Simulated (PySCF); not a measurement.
Two-component Hartree-Fock for Md⁹²⁺ (mendelevium, charge +92)

Start: [He] 2s2 2p5; 2p1/2 filled at m_j = -1/2, +1/2; 2p3/2 filled at m_j = -1/2, +1/2, +3/2. Calculated with PySCF 2.14 in an even-tempered Gaussian basis (16 s from 98 bohr⁻², ratio 2.4; 14 p from 130 bohr⁻², ratio 2.4; 5 d from 430 bohr⁻², ratio 2.6; 4 f from 640 bohr⁻², ratio 2.6): generalised Hartree-Fock with the X2C-1e Hamiltonian and a Gaussian nucleus; one run each with spin-orbit coupling (SO) switched off, then screened by Boettger's factors.

```csv
spinor shell,electrons,"ε, spin-free (eV)","ε, screened SO (eV)",weight of nominal j (screened SO),"rms radius, screened SO (bohr)"
1s1/2,2,-157499.1,-157347.7,1.000,0.0131
2s1/2,2,-38689.5,-38646.8,1.000,0.0525
2p1/2,2,-33122.8,-37923.9,1.000,0.0434
2p3/2,3,-33122.8,-31548.6,1.000,0.0536
```

```json
{"quantity": "E (hartree)", "spin-free": "-21362.00505", "screened SO": "-21546.82483"}
{"quantity": "M_J", "spin-free": "3/2", "screened SO": "3/2"}
{"quantity": "⟨J²⟩", "spin-free": "3.750", "screened SO": "3.750"}
{"quantity": "⟨L²⟩", "spin-free": "2.000", "screened SO": "2.116"}
{"quantity": "⟨S²⟩", "spin-free": "0.750", "screened SO": "0.866"}
```

Each row is a mean over spinors that exchange with the open shell spreads, by up to 98.736 eV (2s1/2).

Breit and QED terms are absent; they matter most for the inner s and p1/2 levels.

Densities and radii are taken from the X2C orbitals without a picture-change correction, which distorts them close to the nucleus.

Without spin-orbit coupling the j labels of p, d and f shells carry no meaning; the spin-free column gives the mean over the occupied spinors of each nl shell.
